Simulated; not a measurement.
Reaction (ligand exchange at the Si–C bond): `O[SiH2]C(O)O` + `OCF` → `O[SiH2]OCF` + `OCO`

Computed with an electronic-structure code on PBE0-D4/def2-TZVP structures; ΔE is electronic, products minus reactants. CBS: MP2 limit from def2 TZ/QZ plus the TZ coupled-cluster correction, frozen cores. This one scheme is used for every species. One conformer a species, not always the lowest.

```
       species  CCSD(T)/CBS(def2) energy (Eh)
`O[SiH2]C(O)O`                     -556.29669
         `OCF`                     -214.81254
  `O[SiH2]OCF`                     -580.36100
         `OCO`                     -190.79619
```

(1) Work out ΔE.

Largest T1 diagnostic among the species: 0.012.

## Answers

(1) ΔE = (-580.36100) + (-190.79619) − (-556.29669) − (-214.81254) = -0.04796 Eh = -1.31 eV.

In def2-TZVPP, CCSD(T) changes the Hartree–Fock value by +0.23 eV (the triples alone add +0.03 eV) and MP2 changes it by +0.19 eV. From PBE to PBE0 (25 % exact exchange), in def2-TZVPP and without D4, ΔE moves by −0.08 eV.

Wall times of runs on species here: CCSD(T)/def2-TZVPP single point (4 runs), 7.5 s to 3.5 min each. They ran on 2 to 4 threads of various AMD EPYC and Arm Neoverse processors (where recorded). Some shared hosts; development build.
